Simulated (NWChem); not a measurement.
System: C2H4FNOSi; SMILES FC[Si@H]1N=CO1

Excerpt of the output:

```
             Northwest Computational Chemistry Package (NWChem) 7.3.0
             --------------------------------------------------------

 C1  symmetry detected

                             Geometry "geometry" -> ""
                             -------------------------

 Output coordinates in angstroms (scale by  1.889725989 to convert to a.u.)

  No.       Tag          Charge          X              Y              Z
 ---- ---------------- ---------- -------------- -------------- --------------
    1 F                    9.0000    -0.25511881    -2.56752826    -0.00459596
    2 C                    6.0000     0.41161716    -1.47849800     0.51479534
    3 Si                  14.0000    -0.01639192     0.06086004    -0.48578316
    4 N                    7.0000    -1.21052524     1.21231373     0.14654798
    5 C                    6.0000    -0.17943746     1.95026393     0.34281433
    6 O                    8.0000     1.01713497     1.40136257    -0.02632580
    7 H                    1.0000     0.13922895    -1.34618169     1.57617233
    8 H                    1.0000     1.50189525    -1.65901043     0.47207674
    9 H                    1.0000    -0.02756237    -0.23093491    -1.94036125
   10 H                    1.0000    -0.14448690     2.96414860     0.77355267

 Effective nuclear repulsion energy (a.u.)     293.5727008682

                                 NWChem DFT Module
                                 -----------------

 Summary of "ao basis" -> "ao basis" (spherical)
 ------------------------------------------------------------------------------
       Tag                 Description            Shells   Functions and Types
 ---------------- ------------------------------  ------  ---------------------
 F                          def2-svp                 6       14   3s2p1d
 C                          def2-svp                 6       14   3s2p1d
 Si                         def2-svp                 8       18   4s3p1d
 N                          def2-svp                 6       14   3s2p1d
 O                          def2-svp                 6       14   3s2p1d
 H                          def2-svp                 3        5   2s1p

            General Information
            -------------------
          SCF calculation type: DFT
          Wavefunction type:  closed shell.
          No. of atoms     :    10
          No. of electrons :    54
           Alpha electrons :    27
            Beta electrons :    27
          Charge           :     0
          Spin multiplicity:     1
          Use of symmetry is: off; symmetry adaption is: off
          Maximum number of iterations: 150
          AO basis - number of functions:   108
                     number of shells:    50
          Convergence on energy requested:  1.00D-06
          Convergence on density requested:  1.00D-05
          Convergence on gradient requested:  5.00D-04

              XC Information
              --------------
                       M06-2X Method XC Functional
                     Hartree-Fock (Exact) Exchange  0.540
                        M06-2X Exchange Functional  1.000
                      M06-2X Correlation Potential  1.000

             Grid Information
             ----------------
          Grid used for XC integration:  xcoarse
          Radial quadrature: Mura-Knowles
          Angular quadrature: Lebedev.
          Tag              B.-S. Rad. Rad. Pts. Rad. Cut. Ang. Pts.
          ---              ---------- --------- --------- ---------
          F                   0.50       21          13.0       194
          C                   0.70       21          11.0       194
          Si                  1.10       42           8.0       194
          N                   0.65       21          10.0       194
          O                   0.60       21           8.0       194
          H                   0.35       21          11.0       194
          Grid pruning is: on
          Number of quadrature shells:   231
          Spatial weights used:  Erf1

      Superposition of Atomic Density Guess
      -------------------------------------

 Sum of atomic energies:        -594.21312826

      Non-variational initial energy
      ------------------------------

 Total energy =    -596.922048
 1-e energy   =   -1403.383022
 2-e energy   =     512.888273
 HOMO         =      -0.331810
 LUMO         =       0.018151

     ---------------------------------------------
      Total Density - Mulliken Population Analysis
     ---------------------------------------------

    Atom       Charge   Shell Charges
 -----------   ------   -------------------------------------------------------
    1 F    9     9.44   1.99  1.14  0.78  3.45  2.07  0.00
    2 C    6     5.87   1.99  0.93  0.27  1.77  0.87  0.05
    3 Si  14    12.95   2.00  1.99  0.96  0.21  5.93  0.96  0.61  0.28
    4 N    7     7.87   1.99  1.11  0.63  2.52  1.60  0.02
    5 C    6     5.29   1.99  0.92  0.22  1.55  0.51  0.09
    6 O    8     8.75   1.99  1.12  0.71  3.00  1.91  0.01
    7 H    1     0.92   0.69  0.21  0.02
    8 H    1     0.91   0.68  0.21  0.02
    9 H    1     1.08   0.69  0.37  0.01
   10 H    1     0.92   0.67  0.23  0.02

   convergence    iter        energy       DeltaE   RMS-Dens  Diis-err
 ---------------- ----- ----------------- --------- --------- ---------
 d= 0,ls=0.0,diis     1   -597.3227654187 -8.91D+02  1.27D-02  1.06D+00
 d= 0,ls=0.0,diis     2   -597.3189560810  3.81D-03  6.44D-03  1.39D+00
 d= 0,ls=0.0,diis     3   -597.4579797128 -1.39D-01  1.30D-03  1.60D-02
 d= 0,ls=0.0,diis     4   -597.4587908519 -8.11D-04  6.39D-04  1.29D-02
 d= 0,ls=0.0,diis     5   -597.4600754119 -1.28D-03  1.58D-04  4.89D-04
  Resetting Diis
 d= 0,ls=0.0,diis     6   -597.4601293021 -5.39D-05  5.69D-05  3.26D-05
 d= 0,ls=0.0,diis     7   -597.4601340805 -4.78D-06  2.88D-05  6.22D-06
 d= 0,ls=0.0,diis     8   -597.4601341236 -4.30D-08  1.45D-05  7.18D-06
 d= 0,ls=0.0,diis     9   -597.4601349123 -7.89D-07  4.42D-06  2.62D-07

         Total DFT energy =     -597.460134912295
      One electron energy =    -1406.446964087018
           Coulomb energy =      574.563159360505
    Exchange-Corr. energy =      -59.149031053935
 Nuclear repulsion energy =      293.572700868154

 Numeric. integr. density =       54.003002204607

                       DFT Final Molecular Orbital Analysis
                       ------------------------------------

 Vector   25  Occ=2.000000D+00  E=-3.836864D-01
              MO Center=  1.6D-01, -8.5D-01,  4.4D-02, r^2= 3.3D+00
   Bfn.  Coefficient  Atom+Function         Bfn.  Coefficient  Atom+Function
  ----- ------------  ---------------      ----- ------------  ---------------
    19      0.252460   2 C  py               20     -0.238954   2 C  pz
     5      0.227475   1 F  py                6     -0.214684   1 F  pz
    37     -0.189603   3 Si py               79      0.182055   6 O  py
     8     -0.179952   1 F  py               38      0.167219   3 Si pz
     9      0.160834   1 F  pz               17      0.156396   2 C  s

 Vector   26  Occ=2.000000D+00  E=-3.472250D-01
              MO Center= -2.7D-01,  1.3D+00,  1.3D-01, r^2= 2.0D+00
   Bfn.  Coefficient  Atom+Function         Bfn.  Coefficient  Atom+Function
  ----- ------------  ---------------      ----- ------------  ---------------
    52      0.394790   4 N  pz               80      0.349699   6 O  pz
    55     -0.305216   4 N  pz               83      0.295436   6 O  pz
    66     -0.186152   5 C  pz               78      0.140069   6 O  px
    79     -0.136448   6 O  py               82     -0.125161   6 O  py
    69     -0.122349   5 C  pz               81      0.116113   6 O  px

 Vector   27  Occ=2.000000D+00  E=-3.440893D-01
              MO Center= -7.0D-01,  1.2D+00,  1.1D-01, r^2= 2.4D+00
   Bfn.  Coefficient  Atom+Function         Bfn.  Coefficient  Atom+Function
  ----- ------------  ---------------      ----- ------------  ---------------
    50      0.413214   4 N  px               53     -0.293575   4 N  px
    78     -0.261998   6 O  px               51     -0.246928   4 N  py
    81     -0.207633   6 O  px               49      0.157674   4 N  s
    48      0.153738   4 N  s                54      0.151589   4 N  py
    36      0.148327   3 Si px               80      0.132905   6 O  pz

 Vector   28  Occ=0.000000D+00  E= 2.147555D-02
              MO Center= -1.3D-01, -2.3D-01, -4.1D-01, r^2= 3.4D+00
   Bfn.  Coefficient  Atom+Function         Bfn.  Coefficient  Atom+Function
  ----- ------------  ---------------      ----- ------------  ---------------
    39      0.776843   3 Si px               40      0.526238   3 Si py
    49      0.445661   4 N  s                77     -0.434949   6 O  s
    22      0.257040   2 C  py               36      0.247510   3 Si px
    95     -0.220785   8 H  s                17      0.201651   2 C  s
    67      0.181595   5 C  px                3      0.177353   1 F  s

[...]

                         DFT ENERGY GRADIENTS

    atom               coordinates                        gradient
                 x          y          z           x          y          z
   1 F      -0.482105  -4.851925  -0.008685    0.000671   0.001339   0.000976
   2 C       0.777844  -2.793956   0.972822   -0.000699  -0.001183  -0.001324
   3 Si     -0.030976   0.115009  -0.917997   -0.002474  -0.004983   0.005469
   4 N      -2.287561   2.290941   0.276936   -0.005995  -0.001768  -0.000216
   5 C      -0.339088   3.685464   0.647825    0.007720   0.002908   0.000232
   6 O       1.922106   2.648191  -0.049749    0.000876   0.007064   0.002858
   7 H       0.263105  -2.543915   2.978534    0.000148  -0.000150  -0.000581
   8 H       2.838170  -3.135075   0.892096   -0.000503  -0.000086   0.000412
   9 H      -0.052085  -0.436404  -3.666751   -0.000078  -0.001531  -0.007265
  10 H      -0.273041   5.601429   1.461803    0.000336  -0.001609  -0.000561
```

Level: M06-2X/def2-SVP. Structure relaxed at the PBE0/def2-SVP level.

Problem. Reconstruct the input file.

Solution. One answer among several that fit: the input that was run:
```
start job
memory heap 200 mb stack 900 mb global 1100 mb
geometry units angstroms noautoz
  F     -0.354947    -2.545207     0.002069
  C      0.331066    -1.478443     0.542154
  Si    -0.006237     0.071254    -0.476982
  N     -1.180551     1.266579     0.109386
  C     -0.131592     1.968381     0.340453
  O      1.057150     1.376144     0.015660
  H      0.025944    -1.332544     1.592791
  H      1.415090    -1.697525     0.538841
  H      0.024023    -0.225502    -1.930284
  H     -0.076076     2.982031     0.769581
end
basis spherical
  * library def2-svp
end
dft
  xc m06-2x
  grid xcoarse
  iterations 150
  mulliken
end
task dft gradient
```
